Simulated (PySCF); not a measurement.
Job file and geometry (Å, from GFN2-xTB) of an NMR shielding run on `CC[BH][GeH2][BH]F`, C$_{2}$H$_{9}$B$_{2}$FGe, PySCF, GIAO PBE0/pcSseg-1 NMR shielding, non-relativistic, gas phase; density fitting, a coarse starting grid and PySCF grid level 2 are the driver's defaults:

```
$ OMP_NUM_THREADS=1 python probes_run.py task.json out

{"job": {"kind": "nmr", "xc": "PBE0", "basis": "pcSseg-1"}, "charge": 0, "multiplicity": 1}
C     -1.581609    -0.426103     0.798263
C     -1.569386     0.387142    -0.495884
B     -0.211212     0.456266    -1.273423
Ge     1.453167    -0.481774    -0.632866
B      2.340125     0.477839     0.910123
F      1.960408     0.197842     2.136182
H     -2.564718    -0.409553     1.265975
H     -0.861244    -0.023961     1.509127
H     -1.317819    -1.462515     0.594322
H     -2.333872    -0.013998    -1.172387
H     -1.912901     1.405996    -0.280908
H     -0.171746     1.136356    -2.226851
H      2.447445    -0.672330    -1.745330
H      1.185700    -1.904877    -0.231959
H      3.133249     1.341659     0.823704
```

**Question.** Write the output of this run.

**Answer.** 
```
coarse grid: 55688 points
cycle   1  E = -2307.3218556851  dE = -3.072e-01  |g| = 9.538e-01  |ddm| = 3.406e+00
cycle   2  E = -2307.2622997254  dE =  5.956e-02  |g| = 1.084e+00  |ddm| = 1.082e+00
cycle   3  E = -2307.4017805175  dE = -1.395e-01  |g| = 1.712e-01  |ddm| = 7.554e-01
cycle   4  E = -2307.4059305432  dE = -4.150e-03  |g| = 5.655e-02  |ddm| = 1.347e-01
cycle   5  E = -2307.4063138176  dE = -3.833e-04  |g| = 5.874e-03  |ddm| = 4.117e-02
cycle   6  E = -2307.4063218194  dE = -8.002e-06  |g| = 1.353e-03  |ddm| = 8.694e-03
final grid: 117824 points
cycle   7  E = -2307.4063262135  dE =  6.775e-08  |g| = 1.556e-03  |ddm| = 3.386e-03
cycle   8  E = -2307.4063259286  dE =  2.849e-07  |g| = 1.888e-03  |ddm| = 3.098e-03
cycle   9  E = -2307.4063268690  dE = -9.404e-07  |g| = 8.375e-05  |ddm| = 1.647e-03
cycle  10  E = -2307.4063268703  dE = -1.349e-09  |g| = 1.377e-05  |ddm| = 8.242e-05
cycle  11  E = -2307.4063268704  dE = -5.639e-11  |g| = 3.682e-06  |ddm| = 1.413e-05
converged SCF energy = -2307.4063268704

GIAO shielding tensors (ppm)
atom      isotropic    diamagn.    paramagn.     s11        s22        s33       span
  0 C      171.200     249.169     -77.969    159.561    172.418    181.623     22.062
  1 C      151.560     251.747    -100.187    117.394    155.192    182.093     64.699
  2 B      -17.516     190.851    -208.366   -126.791    -49.197    123.441    250.232
  3 Ge    1694.965    2760.138   -1065.172   1645.767   1708.568   1730.561     84.793
  4 B       23.432     187.781    -164.349    -73.020     57.981     85.334    158.354
  5 F       99.989     468.946    -368.957   -180.176    -51.656    531.801    711.977
  6 H       30.274      29.287       0.987     25.089     28.472     37.260     12.171
  7 H       30.311      32.280      -1.970     25.874     29.542     35.516      9.642
  8 H       29.991      31.747      -1.755     26.170     29.546     34.259      8.089
  9 H       29.769      29.401       0.368     24.611     28.649     36.046     11.435
 10 H       29.740      30.118      -0.378     24.748     28.706     35.765     11.017
 11 H       21.252      29.951      -8.699     11.248     25.755     26.753     15.505
 12 H       28.337      30.269      -1.932     21.900     23.254     39.856     17.956
 13 H       28.372      31.355      -2.984     21.478     24.887     38.750     17.272
 14 H       24.794      27.894      -3.101     20.921     23.757     29.703      8.781
```

Relativistic effects, spin–orbit coupling among them, are left out; they matter for Ge and for the light atoms bonded to it.

Size and cost of the density-fitted run: 171 basis functions, 39 s wall time on 1 thread of an Arm Neoverse N1, shared host; peak memory 0.73 GiB.
